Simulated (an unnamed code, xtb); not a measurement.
# Relative energy of two structures of CH6Ge2Si

Structure X: a singlet given by its coordinates. Structure Y: a singlet given by its coordinates. Both are isolated molecules in the gas phase, relaxed with B3LYP/6-31G*.

X (Å):

```xyz
10

C     1.0412   -1.6520    1.9307
Ge    1.8174   -0.5445    3.4212
Ge    2.2145   -0.6503    0.6383
Si    2.1515    1.3652    1.9745
H    -0.0155   -1.4412    1.7719
H     1.2328   -2.7235    1.9988
H     3.2502   -1.1538    3.6522
H     0.9232    2.1780    1.7683
H     3.3166    2.2841    2.1058
H     3.6482   -1.2599    0.8626
```

Close contacts (Å): C1–Ge2 2.01, C1–Ge3 2.01, Ge2–Si4 2.42, Ge3–Si4 2.42, C1–H5 1.09, C1–H6 1.09, Ge2–H7 1.57, Ge3–H10 1.57, Si4–H8 1.49, Si4–H9 1.49.

Y (Å):

```yaml
atoms:
  - { symbol: C, position_ang: [1.2473, -1.5401, 1.5887] }
  - { symbol: Ge, position_ang: [2.9496, -1.4350, 0.4569] }
  - { symbol: Ge, position_ang: [3.4459, 0.3846, 2.2159] }
  - { symbol: Si, position_ang: [1.0505, 0.2555, 2.1865] }
  - { symbol: H, position_ang: [0.4091, -2.0504, 1.1043] }
  - { symbol: H, position_ang: [1.5477, -2.1373, 2.4673] }
  - { symbol: H, position_ang: [3.9959, -0.2423, 3.5308] }
  - { symbol: H, position_ang: [4.2313, 1.6972, 1.9618] }
  - { symbol: H, position_ang: [0.1693, 0.4750, 3.3742] }
  - { symbol: H, position_ang: [0.5051, 1.0994, 1.0821] }
```

Close contacts (Å): C1–Ge2 2.05, C1–Si4 1.90, Ge2–Ge3 2.58, Ge3–Si4 2.40, C1–H5 1.09, C1–H6 1.10, Ge3–H7 1.56, Ge3–H8 1.55, Si4–H9 1.50, Si4–H10 1.49.

**Question.** Which of the two would you expect CCSD(T)/def2-SVP + ΔMP2/def2-TZVPP electronic energies to favour?

**Answer.** Not settled: CCSD(T)/def2-SVP + ΔMP2/def2-TZVPP gives E(Y) − E(X) = +2.2 kcal/mol, but this leans on the basis-set step: CCSD(T) alone gives −0.2 kcal/mol.

Level by level:

```
                             level      geometry  E(Y) − E(X) (kcal/mol)  departure from the last row (kcal/mol)  job, with rough time for the two
                          GFN2-xTB      GFN2-xTB                      +4.3                                    +2.2                      optimisation
                         HF/STO-3G      GFN2-xTB                     −28.5                                   −30.7              single point, 0.82 s
                r2SCAN-D4/def2-SVP      GFN2-xTB                      +3.5                                    +1.3                 single point, 6 s
                      B3LYP/6-31G*  B3LYP/6-31G*                      −0.7                                    −2.9                optimisation, 74 s
                       HF/def2-SVP  B3LYP/6-31G*                     −17.0                                   −19.2           part of the CCSD(T) run
                      MP2/def2-SVP  B3LYP/6-31G*                      +4.2                                    +2.0           part of the CCSD(T) run
                  CCSD(T)/def2-SVP  B3LYP/6-31G*                      −0.2                                    −2.3                      single point
CCSD(T)/def2-SVP + ΔMP2/def2-TZVPP  B3LYP/6-31G*                      +2.2                                                        single point, 78 s
```

HF/STO-3G, B3LYP/6-31G*, HF/def2-SVP put the two in the other order. CCSD(T)/def2-SVP finds them nearly level. The largest departure from CCSD(T)/def2-SVP + ΔMP2/def2-TZVPP is that of HF/STO-3G, 30.7 kcal/mol. The last row adds to CCSD(T) the change of the MP2 difference between the two basis sets, here +2.3 kcal/mol.

With harmonic frequencies from B3LYP/6-31G* (ideal gas, rigid rotor, one conformer each, 298.15 K, 1 atm): the zero-point term adds −0.2 kcal/mol; ΔH is +2.1 and ΔG +1.7 kcal/mol.

The correlated steps freeze 24 core orbitals; the filled d shell of Ge is correlated, in a basis made for valence electrons. Mirror images aren't counted in ΔG. Codes used: unnamed code, xtb 6.7.1; the last row on 2 threads of Arm Neoverse V1 on a shared host.
